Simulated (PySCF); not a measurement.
HCl$_{3}$OTi, triplet, geometry from GFN2-xTB (such geometries of metal compounds can be far from the true shape) (Ti(IV) is d$^0$ here, so the ground state should be a closed-shell singlet, and this triplet is an excited state).

The PySCF input:
```python
from pyscf import gto, scf, dft

mol = gto.M(
    atom='''
Ti   -0.549749    0.097962   -0.121870
Cl    1.418425    1.262501   -0.232093
Cl    0.691495   -0.353109    1.748386
Cl   -0.311457   -1.580848   -1.403924
O    -1.956922    0.983892    0.084344
H    -2.824019    1.388478    0.096126
''',
    basis='cc-pvdz',
    charge=0,
    spin=2,
    verbose=4,
)

mf = dft.UKS(mol)
mf.xc = 'm062x'
mf = mf.density_fit(auxbasis='def2-universal-jkfit')
mf.kernel()
```

Give the dipole moment at the level DF-M062X/cc-pVDZ run with PySCF.

3.26 D

What <S^2> does DF-M062X/cc-pVDZ give?

2.007

What number of basis functions does DF-M062X/cc-pVDZ give?

116

Predict the total energy from DF-M062X/cc-pVDZ.

-2305.9527 Eh

Predict the HOMO energy from DF-M062X/cc-pVDZ.

-8.34 eV

These values belong to the state on which the SCF converged, which isn't shown to be the lowest.
